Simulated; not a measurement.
Several settings on one geometry of Cu(PH3)(OMe) (CH6CuOP) (that of the charge 0 singlet, PBE0-D4/def2-SVP). The program on 4 threads of AMD EPYC 7571 on a shared host; times are rough.

```xyz
10

Cu    0.022   -0.486    0.246
P     0.053   -0.626    2.388
H     1.001    0.141    3.115
H     0.292   -1.875    3.021
H    -1.098   -0.253    3.133
O     0.002   -0.445   -1.535
C    -0.054    0.634   -2.378
H    -0.977    1.253   -2.274
H    -0.036    0.309   -3.443
H     0.797    1.348   -2.273
```

Totals from different functionals, basis sets or treatments of relativity can't be compared as stabilities.

The 6-31G sets use Cartesian d functions.

(1) Give the basis size and estimate the energy, ⟨S²⟩, dipole and time of these runs.

| run | method | charge | state | further keys |
| --- | --- | --- | --- | --- |
| 1 | RKS rPW86-PBE/6-31G* | 0 | singlet | scf: {omitted_lower_state_checks: [starts]}; forces asked |
| 2 | RKS ωPBEh/6-31G* | 0 | singlet | – |
| 3 | RKS BHLYP-D3(BJ)-ATM/def2-mTZVPP | 0 | singlet | pseudopotentials: {relativity: none}; scf: {lower_state_search: off}; forces asked |
| 4 | RKS B97M-V/def2-SVPD | 0 | singlet | scf: {omitted_lower_state_checks: [starts]} |

Results:

(1) 
```tsv
run	functions	energy (Eh)	⟨S²⟩	dipole (D)	wall time
1	97	-2099.8309	–	4.48	6 s
2	97	-2098.0074	–	–	3.2 s
3	133	-2098.7343	–	7.05	3.9 s
4	149	-2097.9529	–	–	14 s
```
